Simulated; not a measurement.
`[GeH3][SiH]1BO1` + `C1=CN1` → `[GeH3][N]1C=C1` + `B1O[SiH2]1` at 298.15 K and 1 bar (cleavage of the Ge–Si bond).

Isolated molecules relaxed with PBE0-D4/def2-TZVP; ΔE leaves out vibrations. CBS: MP2 limit from def2 TZ/QZ plus the TZ coupled-cluster correction, frozen cores. For Ge outer-core shells are correlated without core-valence functions, which leaves a few kJ/mol of doubt a bond. Scalar relativity is left out up to krypton.

```
          species  CCSD(T)/CBS energy (Eh)  H − E (kJ/mol)  S (J/(mol·K))
`[GeH3][SiH]1BO1`              -2468.17523           147.3          342.3
         `C1=CN1`               -132.46664           127.0          248.9
 `[GeH3][N]1C=C1`              -2209.77329           165.2          321.8
     `B1O[SiH2]1`               -390.85529            98.3          264.3
```

H − E and S are ideal-gas, rigid-rotor, harmonic terms from PBE0-D4/def2-TZVP, for one conformer and one mirror image of each species. 1 Eh = 2625.50 kJ/mol, R = 8.31446 J/(mol·K).

**Question.** By hand: ΔE, ΔH, ΔS and ΔG.

**Answer.** ΔE = (-2209.77329) + (-390.85529) − (-2468.17523) − (-132.46664) = 0.01329 Eh = 34.9 kJ/mol. Δ(H − E) = 165.2 + 98.3 − 147.3 − 127.0 = -10.8, so ΔH = 24.1 kJ/mol. ΔS = 321.8 + 264.3 − 342.3 − 248.9 = -5.1 J/(mol·K). ΔG = 24.1 − 298.15 × (-5.1)/1000 = 25.6 kJ/mol.

**Question.** By hand: the equilibrium constant, and the temperature at which ΔG would vanish if ΔH and ΔS stayed fixed.

**Answer.** log₁₀ K = −ΔG/(RT ln 10) = -4.5. ΔH and −TΔS have one sign here, so there is no such temperature. One of them is within its doubt of zero, so this could turn.

The number of gas molecules stays the same, so ΔS is small and ΔH decides. A doubt of 5 kJ/mol in ΔE shifts log₁₀ K by 0.9 here. Other conformers and mirror images would add mixing entropy, several J/(mol·K) or more a flexible species. These are equilibria of isolated gas molecules and say nothing of rates. Largest T1 diagnostic: 0.017 (customary marks: 0.02 for closed shells, 0.045 for open ones).

Wall-clock times of runs on species here (6 to 9 atoms): PBE0-D4/def2-TZVP relaxation (4 runs), 6 to 22 s each; PBE0-D4/def2-TZVP vibrational analysis (4 runs), 23 s to 2.4 min each. They ran on 2 to 4 threads of various AMD EPYC and Arm Neoverse processors. The hosts were shared, and the program was a development build.
